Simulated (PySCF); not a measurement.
SbAt and its ions

TPSS; basis Sb def2-SVP with ECP28, At def2-SVP with ECP60; scalar-relativistic core potentials; PySCF 2.14. Neutral (UKS): triplet (π ↑↑), Re = 2.812 Å, ωe = 175 cm⁻¹, De = 2.29 eV, HOMO -5.18 eV, LUMO -3.70 eV.

SbAt⁺ (UKS): doublet (π ↑), Re = 2.699 Å, ωe = 208 cm⁻¹. The energies at the minima are -502.57566 hartree for SbAt and -502.28414 for SbAt⁺.

(1) Work out the adiabatic ionisation energy, without and with harmonic zero-point energies (1 hartree = 27.2114 eV, 1 eV = 8065.5 cm⁻¹), and the change of the bond length.

Spin–orbit coupling is left out, which matters for elements this heavy, above all for dissociation energies. States were picked by a PBE0 search and need not be the measured ground states.

Answers

(1) At TPSS: 0.29152 hartree = 7.933 eV between the minima; the zero-point term (208.0 − 175.0)/2 cm⁻¹ = +0.002 eV makes it 7.935 eV. Re changes by -11.3 pm against the neutral. The electron leaves a π orbital, and the shorter bond of the ion fits an antibonding orbital, or a change in how ionic the bond is.
